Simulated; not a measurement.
The numbers below are computed, except where a source is named.
Minus the highest occupied eigenvalue as an estimate of the ionisation energy, Fr80+ to Fr86+. The LB94 potential has the -1/r tail that LDA and GGA lack but no energy functional. Level of theory: Dirac Kohn-Sham, LB94 model potential, spin-unpolarised, spherical densities, finite nucleus; open shells fill j = l - 1/2 first; Fermi nuclear charge, rms radius 5.6951 fm (a radial shooting solver on a logarithmic mesh with Libxc functionals).

species  configuration   HOMO  -e(HOMO) (eV)  <r> (bohr)  IE, NIST (eV)    kind
Fr80+     [He] 2s2 2p3  2p3/2          23537      0.0575          23570  theory
Fr81+     [He] 2s2 2p2  2p1/2          27111      0.0483          27060  theory
Fr82+     [He] 2s2 2p1  2p1/2          27600      0.0480          27590  theory
Fr83+         [He] 2s2  2s1/2          28327      0.0591          28260  theory
Fr84+         [He] 2s1  2s1/2          28718      0.0589        28683.4  theory
Fr85+             [He]  1s1/2         114114      0.0147       113821.9  theory
Fr86+              1s1  1s1/2         115665      0.0147         115858  theory

Reference values: NIST Atomic Spectra Database (exp. = measured, semi-emp. = semi-empirical, theory = theoretical value adopted there). Spin polarisation and multiplet splitting are left out.

Beside tabulated values, note that spin-unpolarised runs miss the spin-polarisation part of the exchange energy of open shells.

Run times: 7 timed runs behind this needed 0.03 to 0.09 s of wall time each (median 0.06 s), on one thread (processor not recorded).
